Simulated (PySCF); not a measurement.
Species: C4H5F3Ge.
SMILES: `CC#[C][GeH2][C](F)(F)F`

Torsions of this conformer, `[CH3:1][C:2]#[C:3][GeH2:4][C:5]([F:6])([F:7])[F:8]`: C3–Ge4–C5–F6 180°.

The closed-shell ground state was solved at several levels (PySCF, density fitting, gas phase). Isolated species at its GFN2-xTB geometry, gas phase. The calculation is non-relativistic and has no spin–orbit coupling, an omission that weighs most on germanium.

```
              level  basis functions  total energy (Eh)  HOMO (eV)  LUMO (eV)  gap (eV)  dipole (D)
CAM-B3LYP/def2-SVPD              227         -2531.2979      -9.39       0.77     10.16        3.35
     PBE0/def2-SVPD              227         -2530.5992      -8.04      -0.21      7.83        3.26
```

Problem. What might PBE0/pcSseg-1 (185 basis functions) give for the same quantities?

Solution. Total energy -2530.9172 Eh, HOMO -8.01 eV, LUMO -0.12 eV, gap 7.89 eV, dipole 3.17 D.

Problem. Over all these levels, which gives the widest orbital gap and which the narrowest?

Solution. CAM-B3LYP/def2-SVPD (range-separated hybrid) has the widest, 10.16 eV, and PBE0/def2-SVPD (global hybrid, 25 % exact exchange) the narrowest, 7.83 eV. The two share the basis. From the narrowest to the widest the HOMO moves by -1.35 eV and the LUMO by +0.98 eV.

Problem. How far do the dipole and the HOMO energy spread over the levels?

Solution. The dipole runs from 3.17 to 3.35 D (mean 3.26 D) and the HOMO from -9.39 to -8.01 eV.

Wall-clock times with 13 atoms in the input: PBE0/pcSseg-1 NMR shielding, 25 s on one thread of Intel Xeon Platinum 8488C; TDDFT PBE0/def2-SVPD, 37 s on one thread of Intel Xeon Platinum 8488C; TDDFT CAM-B3LYP/def2-SVPD, 58 s on one thread (processor not recorded). Each time covers all that its run computed. Some hosts were shared, so the times are rough.
